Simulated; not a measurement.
Rn II, 85 electrons, occupied as [Hg] 6p(up 3, down 2) (the NIST ground configuration).

Calculated with a radial shooting solver on a logarithmic mesh with Libxc functionals: scalar-relativistic Kohn-Sham, PBE, spin-polarised, spherical densities, finite nucleus; Fermi nuclear charge, rms radius 5.6915 fm.

Energy parts (hartree):
| part | energy |
|---|---|
| total | -23546.9582 |
| kinetic | 26981.3245 |
| electron-nucleus | -59031.2393 |
| Hartree | 8922.1036 |
| exchange-correlation | -419.1469 |

Orbitals (lengths in bohr, moments of r in powers of bohr; <r^-3> diverges for s and p1/2; r(max) is where P^2 peaks):
| orbital | occ. | eigenvalue (hartree) | r(max) | <r^4> | <r^-3> |
|---|---|---|---|---|---|
| 1s up | 1 | -3622.063 | 0.009128 | 2.784e-07 | - |
| 1s down | 1 | -3622.063 | 0.009128 | 2.784e-07 | - |
| 2s up | 1 | -659.9224 | 0.05343 | 0.00003936 | - |
| 2s down | 1 | -659.9220 | 0.05343 | 0.00003936 | - |
| 2p up | 3 | -559.8894 | 0.04490 | 0.00003376 | 35840 |
| 2p down | 3 | -559.8888 | 0.04490 | 0.00003376 | 35840 |
| 3s up | 1 | -162.1157 | 0.1508 | 0.001400 | - |
| 3s down | 1 | -162.1152 | 0.1508 | 0.001400 | - |
| 3p up | 3 | -133.8138 | 0.1519 | 0.001599 | 8469 |
| 3p down | 3 | -133.8132 | 0.1519 | 0.001599 | 8469 |
| 3d up | 5 | -106.6314 | 0.1239 | 0.001228 | 995.1 |
| 3d down | 5 | -106.6309 | 0.1239 | 0.001228 | 995.1 |
| 4s up | 1 | -38.91046 | 0.3375 | 0.02956 | - |
| 4s down | 1 | -38.90962 | 0.3375 | 0.02956 | - |
| 4p up | 3 | -29.63936 | 0.3577 | 0.04011 | 2141 |
| 4p down | 3 | -29.63848 | 0.3577 | 0.04010 | 2141 |
| 4d up | 5 | -19.43359 | 0.3622 | 0.05225 | 225.4 |
| 4d down | 5 | -19.43260 | 0.3622 | 0.05225 | 225.4 |
| 4f up | 7 | -8.31059 | 0.3208 | 0.07189 | 47.98 |
| 4f down | 7 | -8.30949 | 0.3208 | 0.07188 | 47.99 |
| 5s up | 1 | -7.74897 | 0.7198 | 0.6205 | - |
| 5s down | 1 | -7.74662 | 0.7199 | 0.6204 | - |
| 5p up | 3 | -5.04276 | 0.8007 | 1.056 | 445.6 |
| 5p down | 3 | -5.04051 | 0.8008 | 1.054 | 445.7 |
| 5d up | 5 | -2.04666 | 0.9348 | 2.797 | 34.48 |
| 5d down | 5 | -2.04215 | 0.9346 | 2.764 | 34.58 |
| 6s up | 1 | -1.14000 | 1.642 | 21.24 | - |
| 6s down | 1 | -1.11843 | 1.636 | 21.13 | - |
| 6p up | 3 | -0.59743 | 2.024 | 59.63 | 53.01 |
| 6p down | 2 | -0.57314 | 2.021 | 61.51 | 52.95 |

The highest occupied level is 6p down at -15.596 eV. The spin density at the nucleus is -6.927 e/bohr^3 (1s -0.576, 2s 0.189, 3s 0.204, 4s 0.110, 5s 0.533, 6s -7.387). Summed over all electrons, <r^2> = 64.83 bohr^2, which gives a Langevin (diamagnetic) susceptibility term of -51.3 x 10^-6 cm^3/mol. Spin moment in Bohr magnetons: 1. The electron density at the nucleus is 4.094e+06 e/bohr^3 (large components only).

Cost: the calculation behind this needed 0.31 s of wall time on one thread (processor not recorded).
